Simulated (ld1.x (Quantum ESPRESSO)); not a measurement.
**Er (Z = 68): PAW pseudisation with PBEsol, fully relativistic reference atom.**

The input file (ld1.x (Quantum ESPRESSO) 7.5):

```
&input
   title='Er', zed=68., rel=2, dft='PBESOL', iswitch=3,
   config='[Xe] 4f11 5d1 6s2 6p0', rel_dist='average',
   nld=7, rlderiv=3.25, eminld=-6.0, emaxld=5.0, deld=0.02
 /
 &inputp
   pseudotype=3, lpaw=.true., tm=.true., lloc=-1, rcloc=0.65,
   nlcc=.true., new_core_ps=.true.,
   which_augfun='BG', rmatch_augfun=0.40,
   file_pseudopw='Er.UPF', file_wfcaegen='ae.wfc', file_wfcncgen='nc.wfc', file_beta='beta', file_chi='chi', file_wfcusgen='us.wfc'
 /
8
5S  1  0   2.00   0.00  1.60  1.80  0.0
6S  2  0   2.00   0.00  1.60  1.80  0.0
5P  2  1   6.00   0.00  2.45  3.00  0.0
6P  3  1   0.00   0.00  2.45  3.00  0.0
5D  3  2   1.00   0.00  2.25  2.85  0.0
5D  3  2   0.00   0.35  2.25  2.85  0.0
4F  4  3  11.00   0.00  0.50  0.70  0.0
4F  4  3   0.00   1.65  0.50  0.70  0.0
 &test
   configts(1)='4f11 5s2 5p6 5d1 6s2 6p0'
 /
```

Command:

```bash
ld1.x < Er.in > Er.out
```

Output (shortened: banner, matrices, multipoles, cross overlaps and the repeated all-electron block are left out):

```
[... start of the log left out ...]
     Wfc 6P LC norm =  0.99998335 SC norm =  0.00001641 missing  0.00000024
     Speed at rcutus      0.336 a.u.,  v/c =  0.002455,  (v/c)^2 =  0.00000603

     Wfc 6P LC norm =  0.99998566 SC norm =  0.00001195 missing  0.00000239
     Speed at rcutus      0.292 a.u.,  v/c =  0.002133,  (v/c)^2 =  0.00000455

     Wfc 5D LC norm =  0.99993224 SC norm =  0.00006773 missing  0.00000003
     Speed at rcutus      0.440 a.u.,  v/c =  0.003210,  (v/c)^2 =  0.00001030

     Wfc 5D LC norm =  0.99993825 SC norm =  0.00005889 missing  0.00000286
     Speed at rcutus      0.449 a.u.,  v/c =  0.003277,  (v/c)^2 =  0.00001074

     Wfc 4F LC norm =  0.99932925 SC norm =  0.00067075 missing  0.00000000
     Speed at rcutus      5.182 a.u.,  v/c =  0.037813,  (v/c)^2 =  0.00142984

     Wfc 4F LC norm =  0.99934503 SC norm =  0.00065494 missing  0.00000003
     Speed at rcutus      5.182 a.u.,  v/c =  0.037812,  (v/c)^2 =  0.00142971
      Wfc-us  5S rcutus= 1.787  Estimated cut-off energy=    16.77 Ry
      Wfc-us  6S rcutus= 1.787  Estimated cut-off energy=    32.47 Ry
      Wfc-us  5P rcutus= 3.021  Estimated cut-off energy=     9.87 Ry
      Wfc-us  5P rcutus= 3.021  Estimated cut-off energy=     9.72 Ry
      Wfc-us  6P rcutus= 3.021  Estimated cut-off energy=     7.61 Ry
      Wfc-us  6P rcutus= 3.021  Estimated cut-off energy=    18.26 Ry
      Wfc-us  5D rcutus= 2.873  Estimated cut-off energy=    13.85 Ry
      Wfc-us  5D rcutus= 2.873  Estimated cut-off energy=    13.80 Ry
      Wfc-us  5D rcutus= 2.873  Estimated cut-off energy=    17.62 Ry
      Wfc-us  5D rcutus= 2.873  Estimated cut-off energy=    16.90 Ry
      Wfc-us  4F rcutus= 0.709  Estimated cut-off energy=   309.11 Ry
      l=   3 integral=    0.000002722 r(ikk)     0.802913971

 %%%%%%%%%%%%%%%%%%%%%%%%%%%%%%%%%%%%%%%%%%%%%%%%%%%%%%%%%%%%%%%%%%%%%%%%%%%%%%
     Error in routine compute_chi (1):
     chi too large beyond r_c
 %%%%%%%%%%%%%%%%%%%%%%%%%%%%%%%%%%%%%%%%%%%%%%%%%%%%%%%%%%%%%%%%%%%%%%%%%%%%%%

     stopping ...
```

The run stopped because the function χ = (ε − T − V_loc)φ does not vanish beyond the cutoff radius.

The run took about 0.19 s on one core of a shared server CPU.
